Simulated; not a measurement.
Reaction (substitution at a C–C bond): `CCCC(CC)CC` + `COB(N)O` → `COB(N)OC` + `CCC(CC)CC`

Computed with an electronic-structure code on PBE0-D4/def2-TZVP structures; ΔE is electronic, products minus reactants. CBS: MP2 limit from def2 TZ/QZ plus the TZ coupled-cluster correction, frozen cores. Functionals use def2-TZVPP. B3LYP here is the variant with VWN-RPA as its local correlation; programs differ in this. One conformer a species, not always the lowest.

```csv
level,ΔE (kJ/mol),difference from CCSD(T)/CBS
PBE-D4,52.7,-5.3
r2SCAN-D4,53.8,-4.2
ωB97M-V,55.1,-2.9
B2PLYP,50.7,-7.3
revPBE,47.9,-10.1
r2SCAN,53.1,-4.9
PBE0,53.2,-4.8
B3LYP,45.3,-12.7
r2SCAN0,55.1,-2.9
MP2/def2-SVP,59.3,1.3
CCSD/def2-SVP,52.4,-5.6
HF/def2-TZVPP,44.0,-14.0
MP2/def2-TZVPP,61.9,3.9
CCSD(T)/def2-TZVPP,56.3,-1.7
HF/def2-QZVPP,43.8,-14.2
MP2/def2-QZVPP,62.8,4.8
CCSD(T)/CBS,58.0,0
```

Largest T1 diagnostic among the species: 0.011.

At CCSD(T), def2-SVP lies −5.2 kJ/mol from the extrapolated value and def2-TZVPP −1.7 kJ/mol. In def2-TZVPP, CCSD(T) changes the Hartree–Fock value by +12.3 kJ/mol (the triples alone add +0.7 kJ/mol) and MP2 changes it by +17.9 kJ/mol.

CCSD(T)/CBS has its own doubt, a few kJ/mol and more with outer-core shells, so smaller differences from it don't rank the levels.

Wall-clock times of runs on species here (11 to 26 atoms): PBE-D4/def2-TZVPP single point (4 runs), 1.9 to 7 s each on 3 to 8 threads, plus one NVIDIA H100 GPU for 2 of the runs; PBE0-D4/def2-TZVP vibrational analysis (2 runs), 1.9 to 2.2 min each on 4 to 8 threads. The processor was Arm Neoverse V1 (where recorded). Some hosts and some GPUs were shared, and the program was a development build.
